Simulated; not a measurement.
Nd III, configuration [Xe] 4f2 6p2 (not the ground configuration). Method: scalar-relativistic Kohn-Sham, r2SCAN, spin-unpolarised, spherical densities, finite nucleus; meta-GGA in the generalised Kohn-Sham scheme; Fermi nuclear charge, rms radius 4.9123 fm; computed with a radial shooting solver on a logarithmic mesh with Libxc functionals.

Unscreened Slater integrals over Kohn-Sham orbitals (cm^-1). Empty in this configuration: 5d.

integral    value
F0(6p,6p)   50055
F2(6p,6p)   28200
F0(6p,4f)   64739
F2(6p,4f)  9307.7
G2(6p,4f)  2339.9
G4(6p,4f)  2158.5
F0(6p,5p)   61911
F2(6p,5p)   16235
G0(6p,5p)  2916.3
G2(6p,5p)  4016.0
F0(6p,5s)   62679
G1(6p,5s)  4641.3
F0(6p,5d)   59482
F2(6p,5d)   21706
G1(6p,5d)  9869.4
G3(6p,5d)  8240.5
F0(4f,4f)  223080
F2(4f,4f)  106600
F4(4f,4f)   66989
F6(4f,4f)   48223
F0(4f,5p)  147460
F2(4f,5p)   53408
G2(4f,5p)   27729
G4(4f,5p)   21696
F0(4f,5s)  161820
G3(4f,5s)   31517
F0(4f,5d)  115580
F2(4f,5d)   32772
F4(4f,5d)   16704
G1(4f,5d)   15337
G3(4f,5d)   12900
G5(4f,5d)  9969.8
F0(5p,5p)  124200
F2(5p,5p)   67538
F0(5p,5s)  131250
G1(5p,5s)   88954
F0(5p,5d)  103960
F2(5p,5d)   51794
G1(5p,5d)   61379
G3(5p,5d)   38296
F0(5s,5s)  140110
F0(5s,5d)  107610
G2(5s,5d)   40689
F0(5d,5d)   91720
F2(5d,5d)   48170
F4(5d,5d)   32147

Derived for the open shells (J is the average intra-shell exchange parameter used in DFT+U). 4f: F4/F2 = 0.628, F6/F2 = 0.452, J = (286 F2 + 195 F4 + 250 F6)/6435 = 8641 cm^-1. 6p: J = F2/5 = 5640 cm^-1.

The run behind this needed 0.17 s (wall time) on one thread (processor not recorded).
